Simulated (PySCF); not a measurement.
**A single-point calculation**

[Sm(MeCN)]3+ (singlet in the valence; each metal's 4f electrons, 5 of them, lie in its core potential, out of spins and levels). PySCF 2.14.0, RKS PBE0, Sm lcecp-1-SVP with ECP51, N def2-SVP, C def2-SVP, H def2-SVP; non-relativistic Hamiltonian with scalar-relativistic core potentials where named; density fitting; no spin-orbit coupling. The geometry is an unrelaxed template.

```python
mol = gto.M(atom='''
Sm     0.00000     0.00000     0.00000
N      0.00000     0.00000     2.55750
C      0.00000     0.00000     3.71750
C      0.00000     0.00000     5.17750
H     -1.02770     0.00000     5.54080
H      0.51380    -0.89000     5.54080
H      0.51380     0.89000     5.54080''',
    basis={'Sm': 'lcecp-1-SVP', 'N': 'def2-SVP', 'C': 'def2-SVP', 'H': 'def2-SVP'},
    ecp={'Sm': 'lcecp-1-SVP'},
    charge=3, spin=0)
mf = dft.RKS(mol, xc='PBE0')
mf.grids.atom_grid = (50, 194)  # f atoms: unpruned, at least (60, 302)
mf = mf.density_fit()  # fitting sets: Sm AutoAux, N def2-universal-JKFIT, C def2-universal-JKFIT, H def2-universal-JKFIT
mf.conv_tol = 1e-08; mf.max_cycle = 55
mf.kernel(dm0)  # dm0: free metal ions and neutral atoms
```

Run from Python with OMP_NUM_THREADS=2; the lines above give its settings. Where DIIS fails, smearing, a level shift and second-order steps follow.
It took 2.7 s on 2 threads of Arm Neoverse V1, with other jobs on the host, peak memory 0.51 GiB.

(1) Where do the frontier levels lie, over both spins?

(2) What are the Mulliken charges and spins?

An lcecp potential fixes the number of 4f electrons, so in runs with it no electron can move into or out of that shell.

Results:

(1) HOMO -22.93 eV, LUMO -19.32 eV. The 4f levels lie in the core potential and are missing.

(2) 
| atom | charge (e) | spin (e) |
| --- | --- | --- |
| Sm1 | 2.521 | 0.000 |
| N2 | -0.270 | 0.000 |
| C3 | 0.091 | 0.000 |
| C4 | 0.038 | 0.000 |
| H5 | 0.207 | 0.000 |
| H6 | 0.207 | 0.000 |
| H7 | 0.207 | 0.000 |
The spin of the 4f electrons in the core isn't counted.
